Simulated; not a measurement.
Results of a calculation; reference values are marked as such.
The nobelium ion No74+, 28 electrons, occupied as [Ne] 3p6 3d10 4d2 (not the ground configuration). Level of theory: Dirac Kohn-Sham, PBEsol, spin-unpolarised, spherical densities, finite nucleus; open shells fill j = l - 1/2 first; Fermi nuclear charge, rms radius 5.9 fm (estimated from 0.836 A^(1/3) + 0.57 fm) (a radial shooting solver on a logarithmic mesh with Libxc functionals).

Radial electron density D(r) = 4 pi r^2 rho(r):

r (bohr)  D(r) (e/bohr)
0.001257          50.65
0.001417          57.69
0.001598          65.41
0.001802          73.80
0.002015          82.19
0.002272          91.71
0.002562          101.6
0.002865          111.1
0.00323           121.3
0.003642          131.2
0.004074          139.9
0.004593          148.3
0.005179          155.3
0.005793          160.2
0.006531          163.4
0.007364          164.4
0.008237          163.2
0.009287          160.0
0.01047           155.3
0.01171           150.2
0.01321           145.2
0.01489           141.8
0.01665           141.1
0.01878           143.9
0.02117           150.5
0.02387           160.1
0.0267            170.5
0.0301            180.8
0.03394           187.9
0.03796           189.5
0.0428            185.4
0.04826           176.1
0.05398           165.3
0.06086           155.2
0.06862           149.6
0.07676           149.3
0.08654           152.5
0.09758           154.5
0.1091            150.5
0.1231            136.9
0.1387            114.1
0.1552            88.39
0.175             61.72
0.1973            40.51
0.2207            26.94
0.2488            17.72
0.2805            11.68
0.3163            7.224
0.3538            4.078
0.3989            1.837
0.4497           0.6566
0.503            0.1978
0.5672          0.04099
0.6395         0.006085
0.7153        0.0007334

D(r) has 3 maxima, at r = 0.00731, 0.0371, 0.0968 bohr, and minima at 0.0161, 0.0726 bohr, inside which lie 2.16, 11.58 electrons.

Run time: the calculation behind this took 0.07 s of wall time on one thread (processor not recorded).
